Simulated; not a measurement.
The radium ion Ra2+ inside a hard spherical wall (all orbitals vanish at R), configuration held at [Rn] and not refilled when levels cross. All-electron calculation, scalar-relativistic Kohn-Sham, PBE, spin-polarised, spherical densities, finite nucleus; Fermi nuclear charge, rms radius 5.7211 fm. Program: a radial shooting solver on a logarithmic mesh with Libxc functionals. Eigenvalues in eV for spin up, with the zero of energy where the potential of the charges vanishes at infinity; a dash marks a level that is unbound or too diffuse for the functional's potential to be trusted. A positive occupied level is held by the wall or, in an anion where self-interaction has pushed it up, behind a barrier. The pressure on the wall is -dE/dV.

R (bohr)  E (hartree)  kinetic (hartree)    e(5p)    e(5d)    e(6s)    e(6p)  e(7s, empty)  e(6d, empty)  pressure (GPa)
free      -24962.3763          28827.135  -172.06  -81.610  -47.193  -28.664       -12.583       -11.675               0
15        -24962.3763          28827.135  -172.06  -81.610  -47.193  -28.664       -12.583       -11.675        < 0.0001
12        -24962.3763          28827.135  -172.06  -81.610  -47.193  -28.664       -12.583       -11.674        < 0.0001
10        -24962.3763          28827.135  -172.06  -81.610  -47.193  -28.664       -12.576       -11.672        < 0.0001
6         -24962.3744          28827.160  -171.99  -81.544  -47.138  -28.609       -11.268       -11.168           0.296
5         -24962.3564          28827.343  -171.59  -81.149  -46.817  -28.266        -8.231        -9.883            4.24
4         -24962.1895          28828.614  -169.41  -79.055  -45.130  -26.259         2.121        -5.185            60.0
3         -24960.6968          28836.938  -160.03  -70.235  -36.960  -15.298        42.031        14.211             969
2.5       -24957.1356          28853.521  -147.49  -58.570  -22.776    4.115        99.902        44.073            4600
2         -24944.3343          28906.382  -120.23  -31.951   20.020   60.290        239.51        120.20           27700
1.5       -24887.8789          29105.994  -49.754   47.009   181.82   255.04        640.51        349.16          239000

Time and hardware: 11 timed runs behind this took 0.26 to 0.31 s of wall time each (median 0.29 s), on one thread of Arm Neoverse V2. The hosts were shared with other jobs, which can slow a run.
